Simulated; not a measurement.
The arsenic ion As2+, configuration [Ar] 3d10 4s2 4p1 (the NIST ground configuration). All-electron calculation, Dirac Kohn-Sham, PW91, spin-unpolarised, spherical densities, finite nucleus; open shells fill j = l - 1/2 first; Fermi nuclear charge, rms radius 4.0968 fm. Program: a radial shooting solver on a logarithmic mesh with Libxc functionals.

Radial electron density D(r) = 4 pi r^2 rho(r):

```
   r/bohr * D(r) (the largest magnitude, 47.7, reaches the edge; | marks zero)
 0.005852 |        *
  0.00762 |             *
     0.01 |                   *
  0.01302 |                           *
  0.01709 |                                   *
  0.02226 |                                          *
  0.02922 |                                              *
  0.03804 |                                             *
  0.04994 |                                         *
  0.06502 |                                     *
  0.08535 |                                        *
   0.1111 |                                                 *
   0.1459 |                                                      *
   0.1899 |                                              *
   0.2493 |                                *
   0.3246 |                           *
   0.4261 |                                 *
   0.5593 |                                 *
   0.7283 |                       *
    0.956 |          *
    1.245 |    *
    1.634 |  *
    2.128 | *
    2.793 |*
    3.636 *
    4.773 *
    6.215 *
```

D(r) has 3 maxima, at r = 0.0319, 0.144, 0.492 bohr, and minima at 0.0671, 0.312 bohr, inside which lie 2.09, 11.00 electrons.

The calculation behind this needed 0.13 s (wall time) on one thread (processor not recorded).
